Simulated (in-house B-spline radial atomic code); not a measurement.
Inner levels of lawrencium as electrons are removed. A shift is the extra binding of the orbital against the neutral atom ([Rn] 5f14 7s2 7p1/2(1)). The density at the nucleus is averaged over the nuclear charge. Computed with an all-electron radial atomic-structure program (B-spline basis): Dirac-Hartree-Fock, jj configuration that fills j = l - 1/2 first, finite nuclei.

A number in brackets counts the electrons of a j subshell.

```csv
ion,configuration,shift of 2p1/2 (eV),shift of 2p3/2 (eV),shift of 2s1/2 (eV),radius of 2p1/2 (bohr),radius of 2p3/2 (bohr),radius of 2s1/2 (bohr),Σ<r²> (bohr²),change of density at nucleus (bohr⁻³)
Lr87+,[Ne] 3s2 3p1/2(2) 3p3/2(2),8475.65,8333.91,8380.71,0.037017,0.048529,0.046612,0.11619,-97800.2
Lr88+,[Ne] 3s2 3p1/2(2) 3p3/2(1),?,?,?,?,?,?,?,?
Lr89+,[Ne] 3s2 3p1/2(2),9005.59,8826.02,8884.67,0.036956,0.048447,0.046553,0.078839,-81727.7
Lr90+,[Ne] 3s2 3p1/2(1),9294.35,9112.85,9173.86,0.036954,0.048382,0.046505,0.064925,-119414
Lr91+,[Ne] 3s2,?,?,?,?,?,?,?,?
Lr92+,[Ne] 3s1,9867.19,9668.83,9725.94,0.036887,0.048263,0.046455,0.035731,-432031
Lr93+,[He] 2s2 2p6,10150.9,9937.48,9988.26,0.036853,0.04821,0.046429,0.020422,-710030
```

Q: Fill in the row of Lr88+.

A: shift of 2p1/2 (eV): 8739.76; shift of 2p3/2 (eV): 8579.22; shift of 2s1/2 (eV): 8631.92; radius of 2p1/2 (bohr): 0.036986; radius of 2p3/2 (bohr): 0.048489; radius of 2s1/2 (bohr): 0.046583; Σ<r²> (bohr²): 0.097385; change of density at nucleus (bohr⁻³): -89804.2.

Q: Fill in the row of Lr91+.

A: shift of 2p1/2 (eV): 9585.09; shift of 2p3/2 (eV): 9401.56; shift of 2s1/2 (eV): 9464.95; radius of 2p1/2 (bohr): 0.03692; radius of 2p3/2 (bohr): 0.048316; radius of 2s1/2 (bohr): 0.046456; Σ<r²> (bohr²): 0.051223; change of density at nucleus (bohr⁻³): -157913.

Time and hardware: 8 timed runs behind this needed 0.13 to 2 s of wall time each (median 0.24 s), on one thread (processor not recorded).
